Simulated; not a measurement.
Species: the protactinium ion Pa5+. Configuration: [Rn]. All-electron calculation, Dirac Kohn-Sham, PBE, spin-unpolarised, spherical densities, point nucleus. Program: a radial shooting solver on a logarithmic mesh with Libxc functionals. Some entries of the table are withheld. Estimate them.

orbital,occ.,eigenvalue (hartree),<r^2> (bohr^2)
1s1/2,2,-4147.119,0.0002695
2s1/2,2,-772.9151,0.003980
2p1/2,2,-744.8977,0.002751
2p3/2,4,-611.5908,0.003918
3s1/2,2,-195.8856,0.02575
3p1/2,2,-183.2018,0.02317
3p3/2,4,-152.5753,0.02932
3d3/2,4,-132.4945,0.02203
3d5/2,6,-126.2494,0.02367
4s1/2,2,-51.06101,0.1198
4p1/2,2,-45.37473,(1)
4p3/2,4,-37.43366,(2)
4d3/2,4,-28.37848,0.1476
4d5/2,6,-26.91447,0.1565
4f5/2,6,(3),0.1517
4f7/2,8,(4),0.1562
5s1/2,2,-12.81498,0.5192
5p1/2,2,-10.62879,0.5659
5p3/2,4,-8.77015,0.6962
5d3/2,4,-5.56680,0.8841
5d5/2,6,-5.28870,0.9388
6s1/2,2,-3.50997,2.351
6p1/2,2,-2.83780,(5)
6p3/2,4,-2.47350,(6)

Answer. 
(1) 4p1/2 <r^2> (bohr^2): 0.1198
(2) 4p3/2 <r^2> (bohr^2): 0.1476
(3) 4f5/2 eigenvalue (hartree): -15.02943
(4) 4f7/2 eigenvalue (hartree): -14.65186
(5) 6p1/2 <r^2> (bohr^2): 2.820
(6) 6p3/2 <r^2> (bohr^2): 3.460

Timing: the calculation behind this took 0.16 s of wall time on one thread (processor not recorded).
